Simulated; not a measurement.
`C[O][SbH][SiH3]` + H–F → `C[O][SbH][F]` + SiH₄ at 298.15 K and 1 bar (cleavage of the Sb–Si bond).

Computed with an electronic-structure code on PBE0-D4/def2-TZVP structures; ΔE is electronic, products minus reactants. CCSD(T)/CBS is the MP2 limit (def2-TZVPP, def2-QZVPP) plus CCSD(T) − MP2 in def2-TZVPP, frozen cores. This one scheme is used for every species. def2 core potentials past Kr. For Sb outer-core shells are correlated without core-valence functions, which leaves a few kJ/mol of doubt a bond. One conformer a species, not always the lowest.

| species | CCSD(T)/CBS energy (Eh) | H − E (kJ/mol) | S (J/(mol·K)) |
| --- | --- | --- | --- |
| `C[O][SbH][SiH3]` | -646.51193 | 214.5 | 383.5 |
| H–F | -100.39570 | 33.5 | 173.6 |
| `C[O][SbH][F]` | -455.46005 | 151.1 | 335.2 |
| SiH₄ | -291.46306 | 92.1 | 204.8 |

H − E and S are ideal-gas, rigid-rotor, harmonic terms from PBE0-D4/def2-TZVP, for one conformer and one mirror image of each species. 1 Eh = 2625.50 kJ/mol, R = 8.31446 J/(mol·K).

Problem. By hand: ΔE, ΔH, ΔS and ΔG.

Solution. ΔE = (-455.46005) + (-291.46306) − (-646.51193) − (-100.39570) = -0.01548 Eh = -40.6 kJ/mol. Δ(H − E) = 151.1 + 92.1 − 214.5 − 33.5 = -4.8, so ΔH = -45.4 kJ/mol. ΔS = 335.2 + 204.8 − 383.5 − 173.6 = -17.1 J/(mol·K). ΔG = -45.4 − 298.15 × (-17.1)/1000 = -40.3 kJ/mol.

Problem. By hand: the equilibrium constant, and the temperature at which ΔG would vanish if ΔH and ΔS stayed fixed.

Solution. log₁₀ K = −ΔG/(RT ln 10) = 7.1. ΔG = 0 at ΔH/ΔS = 2655 K, far beyond where these terms or the molecules hold.

ΔH outweighs TΔS. A doubt of 5 kJ/mol in ΔE shifts log₁₀ K by 0.9 here. Other conformers and mirror images would add mixing entropy, several J/(mol·K) or more a flexible species. Modes under 60 cm⁻¹, often nearly free rotors, make the harmonic entropy too high. These are equilibria of isolated gas molecules and say nothing of rates. Largest T1 diagnostic: 0.015 (customary marks: 0.02 for closed shells, 0.045 for open ones).

Wall times of runs on species here (2 to 11 atoms): PBE0-D4/def2-TZVPP single point (4 runs), 0.15 to 3.5 s each on 2 to 4 threads; CCSD(T)/def2-QZVPP single point (2 runs), 0.75 to 12 s each on 2 threads; MP2/def2-QZVPP single point (2 runs), 18 to 25 s each on 2 to 4 threads; PBE0-D4/def2-TZVP relaxation (4 runs), 0.76 to 68 s each on 2 to 4 threads; PBE0-D4/def2-TZVP vibrational analysis (4 runs), 1.2 s to 2.7 min each on 2 to 4 threads; CCSD(T)/def2-TZVPP single point (4 runs), 0.25 s to 4.2 min each on 2 to 4 threads. The processor was Arm Neoverse V1 (where recorded). Some hosts were shared with other jobs. The program was a development build.
